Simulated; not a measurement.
The first iterations of a band of AlF$_{2}$H$_{3}$Si (7 atoms, charge 0, multiplicity 1).

The calculation used an electronic-structure code, RKS BLYP-D4/STO-3G.

```yaml
movable_images: 7
climbing_image: yes
spring: 5.0 eV/Å²
optimiser: quadratic models (default)
start_path: through a guess of the saddle point
force_threshold: 0.05 eV/Å
iteration_limit: 60
end_points: relaxed
```

First end point:

```xyz
7
Properties=species:S:1:pos:R:3
F -0.238 -1.495 1.617
Si 0.552 -0.660 0.399
F 1.031 -1.869 -0.652
Al -0.761 1.016 -0.580
H 1.803 -0.141 1.010
H -1.205 2.213 0.239
H -1.184 0.937 -2.034
```

Last end point:

```xyz
7
Properties=species:S:1:pos:R:3
F -0.847 -1.992 1.430
Si 0.085 -1.101 0.402
F 1.064 -2.330 -0.095
Al -0.064 1.218 -0.373
H 1.414 1.559 -0.356
H -0.964 1.783 0.706
H -0.688 0.862 -1.713
```

| iteration | highest image above the first end (eV) | largest band force component (eV/Å) |
| --- | --- | --- |
| 1 | 4.724 | 4.615 |
| 2 | 3.493 | 5.344 |
| 3 | 2.762 | 3.987 |
| 4 | 2.413 | 3.323 |
| 5 | 1.531 | 2.173 |
| 6 | 1.560 | 1.555 |

Question: Does the band converge within its limit, and where does its top end?

Answer: It converged. It ended after 20 iterations with the highest image 0.774 eV above the first end. A vibrational analysis at the climbing image gives one clearly imaginary mode, 484i cm⁻¹: a first-order saddle point. The orbitals stay closed-shell, which can raise the energy where a bond breaks towards radicals; this wasn't checked here. Limits of this set-up: minimal basis.

Run time: 2.5 min on 1 thread of Arm Neoverse V2 (shared host), peak memory 0.09 GiB.
